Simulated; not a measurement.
Values are calculated unless marked as measured or tabulated.
Species: Mn. Configuration: [Ne] 3s2 3p5 3d5 4s2 4d1 (not the ground configuration). Level of theory: non-relativistic Kohn-Sham, BLYP, spin-unpolarised, spherical densities, point nucleus (a radial shooting solver on a logarithmic mesh with Libxc functionals).

Unscreened Slater integrals over Kohn-Sham orbitals (hartree). Empty in this configuration: 4p.

F0(4d,4d): 0.099657
F2(4d,4d): 0.048346
F4(4d,4d): 0.030640
F0(4d,4s): 0.13403
G2(4d,4s): 0.014658
F0(4d,3d): 0.13849
F2(4d,3d): 0.0092278
F4(4d,3d): 0.0030509
G0(4d,3d): 0.0030474
G2(4d,3d): 0.0028221
G4(4d,3d): 0.0019865
F0(4d,3p): 0.13902
F2(4d,3p): 0.0072651
G1(4d,3p): 0.0031337
G3(4d,3p): 0.0021777
F0(4d,4p): 0.13148
F2(4d,4p): 0.039023
G1(4d,4p): 0.034266
G3(4d,4p): 0.020189
F0(4s,4s): 0.33570
F0(4s,3d): 0.42378
G2(4s,3d): 0.049701
F0(4s,3p): 0.43223
G1(4s,3p): 0.027391
F0(4s,4p): 0.29491
G1(4s,4p): 0.18947
F0(3d,3d): 0.86316
F2(3d,3d): 0.39996
F4(3d,3d): 0.24897
F0(3d,3p): 0.92915
F2(3d,3p): 0.43994
G1(3d,3p): 0.54484
G3(3d,3p): 0.33064
F0(3d,4p): 0.34702
F2(3d,4p): 0.074122
G1(3d,4p): 0.030382
G3(3d,4p): 0.025484
F0(3p,3p): 1.0126
F2(3p,3p): 0.50755
F0(3p,4p): 0.35201
F2(3p,4p): 0.060569
G0(3p,4p): 0.014636
G2(3p,4p): 0.016797
F0(4p,4p): 0.26671
F2(4p,4p): 0.13839

Derived for the open shells (J is the average intra-shell exchange parameter used in DFT+U). 3p: J = F2/5 = 0.1015 hartree. 3d: Racah B = F2/49 - 5 F4/441 = 0.005340 hartree, C = 35 F4/441 = 0.01976 hartree, C/B = 3.70, F4/F2 = 0.622, J = (F2 + F4)/14 = 0.04635 hartree. 4d: Racah B = F2/49 - 5 F4/441 = 0.0006393 hartree, C = 35 F4/441 = 0.002432 hartree, C/B = 3.80, F4/F2 = 0.634, J = (F2 + F4)/14 = 0.005642 hartree.

Time and hardware: the calculation behind this took 0.1 s of wall time on one thread of Arm Neoverse V1. The host was shared with other jobs.
